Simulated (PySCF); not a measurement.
Dipole moment and polarisability of `Cc1coc(C)p1`

Species: C₅H₇OP.
Geometry (GFN2-xTB, normal-mode sample at 600 K, Å), atoms numbered from 1 in this order:
```
atom  x, y, z in Å
C1     2.5462   -0.6443    0.5959
C2     1.0892   -0.2065    0.3672
C3     0.7051    0.7994   -0.4396
O4    -0.5967    1.0073   -0.5887
C5    -1.2599    0.1385    0.1510
C6    -2.7822    0.2018    0.1034
P7    -0.3115   -1.1708    0.7741
H8     2.7917   -0.3229    1.6770
H9     2.8563   -1.7334    0.6764
H10    3.1523   -0.1296   -0.1984
H11    1.4107    1.4847   -0.9389
H12   -3.0935    0.5654   -0.8678
H13   -3.1348    1.0257    0.8401
H14   -3.3566   -0.6870    0.4937
```

Level: wB97X-D/def2-SVPD (PySCF), static field, nuclei fixed, core orbitals frozen in the response. The polarisability tensor in these axes (au):

```
x   111.30  -5.66   1.49
y    -5.66  82.63 -12.51
z     1.49 -12.51  70.17
```

**Question.** Give the principal values, the mean and the anisotropy Δα = √{½[(α1 − α2)² + (α2 − α3)² + (α1 − α3)²]}.

**Answer.** Principal values 62.36, 88.98 and 112.75 au; mean 88.03 au = 13.04 Å³ = 14.51 × 10⁻⁴⁰ C²·m²/J; Δα = 43.66 au (50 % of the mean).

**Question.** What is the dipole moment, and where does it point?

**Answer.** (0.31, 0.75, -0.53) D, 0.97 D in size, pointing from the negative to the positive side. Measured along this direction, the outermost atoms are H14 at the negative end and H11 at the positive end.

**Question.** Find the Langevin capture rate constant for NO+ (29.998 u) meeting this molecule (114.023 u), k = 2.342 × 10⁻⁹ cm³/s × √(α in Å³ / reduced mass in u).

**Answer.** The reduced mass is 23.75 u, so k = 1.74 × 10⁻⁹ cm³/s. The formula leaves out the permanent dipole, which adds to the capture rate.

**Question.** Give the principal axes and the span of the nuclei along them.

**Answer.** Largest value along (0.97, -0.22, 0.10), where the nuclei span 6.44 Å; middle along (0.24, 0.82, -0.52), 3.68 Å; least along (0.04, 0.53, 0.85), 1.89 Å. The response follows the extents in order.

**Question.** Estimate the molar refractivity from the static electronic polarisability.

**Answer.** Lorentz–Lorenz: R = (4π/3)N_A α = 2.5225 cm³/(mol·Å³) × 13.04 Å³ = 32.9 cm³/mol, in the limit of long wavelengths.

This is a thermally displaced structure (GFN2-xTB, normal-mode sample at 600 K), isolated molecule.

Run time: the TDDFT wB97X-D/def2-SVPD run behind this (14 atoms in its input) took 33 s on one thread of Arm Neoverse V1, with a peak memory of 0.87 GiB. The host was shared with other jobs, which can slow a run.
